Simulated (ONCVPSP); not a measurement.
**PBE ONCV dataset for Co, fully relativistic all-electron reference.**

cobalt (Co), optimised norm-conserving Vanderbilt (ONCV), made with ONCVPSP 4.0.1 (PBE, fully relativistic). Core [Ar], reference 3d7 4s1.5 (charge +0.5). Waves: 4s: rc 2.10 bohr, ncon 4, nbas 7, qcut 4 1/bohr, 2 projectors, debl 1.4 Ha; p scattering state at 0.26 Ha: rc 1.80 bohr, ncon 4, nbas 7, qcut 3.7 1/bohr, 2 projectors, debl 2.6 Ha; 3d: rc 1.15 bohr, ncon 5, nbas 9, qcut 11.3 1/bohr, 1 projector. Local part: polynomial inside 0.75 bohr (lpopt 5, dvloc0 6 Ha). Core correction: polynomial model core, fcfact 0.55.

Open shells are filled in proportion to 2j + 1.

All-electron outer shells of the reference configuration (PBE, scalar-relativistic, ld1.x):

```json
{"shell": "3p", "level (eV)": "-69.85", "outermost node (bohr)": "0.28", "outermost maximum (bohr)": "0.68"}
{"shell": "3d", "level (eV)": "-12.39", "outermost node (bohr)": "–", "outermost maximum (bohr)": "0.66"}
{"shell": "4s", "level (eV)": "-8.99", "outermost node (bohr)": "0.96", "outermost maximum (bohr)": "2.26"}
```

(1) Does the generator finish with these settings?

## Answers

(1) No. ONCVPSP 4.0.1 stopped with "ERROR pspot: first pseudo wave function has node, program will stop": the optimised pseudo-wave of the first projector has a node, so the radial equation cannot be inverted for a potential. It happened in the s channel.

Time and hardware: the ONCVPSP run behind this lasted 0.24 s of wall time on one thread (processor not recorded).
